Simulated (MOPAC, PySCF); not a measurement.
C2H5ClOSi, SMILES `CC([SiH2]Cl)=O` (O–C–Si–Cl torsion 180°), neutral singlet in the gas phase. 

Cartesian coordinates (Å):
SMILES: CC(=O)[SiH2]Cl
```xyz
10

C     -1.3269     0.7153     0.0567
C     -0.4126    -0.3925     0.4700
O     -0.7303    -1.2625     1.2488
Si     1.3882    -0.5788    -0.1849
Cl     1.9039     0.9235    -1.4972
H     -2.2939     0.6198     0.5510
H     -1.4511     0.7029    -1.0308
H     -0.8681     1.6794     0.2982
H      1.4867    -1.8773    -0.8884
H      2.3041    -0.5297     0.9766
```
Charge 0, spin multiplicity 1.

All levels are single points at this geometry (PBE0-D4/def2-TZVP); Pople sets use spherical d functions. Orbital energies aren't observables, and empty levels follow the basis.

M06-2X/6-31G* in PySCF gives HOMO (eV) = -8.46.

Q: Estimate the HOMO (eV) from each of these levels: PBE0-D4/def2-TZVP in PySCF; B3LYP/3-21G in PySCF; BP86/6-31G* in PySCF; SVWN5/6-31G* in PySCF; HF/3-21G in PySCF; HF/STO-3G in PySCF; PM3 in MOPAC; PM6 in MOPAC.

A: 
```
level                       HOMO (eV)
--------------------------  ---------
PBE0-D4/def2-TZVP in PySCF      -7.20
B3LYP/3-21G in PySCF            -6.76
BP86/6-31G* in PySCF            -5.68
SVWN5/6-31G* in PySCF           -5.69
HF/3-21G in PySCF              -10.73
HF/STO-3G in PySCF              -8.22
PM3 in MOPAC                    -9.61
PM6 in MOPAC                    -9.37
```
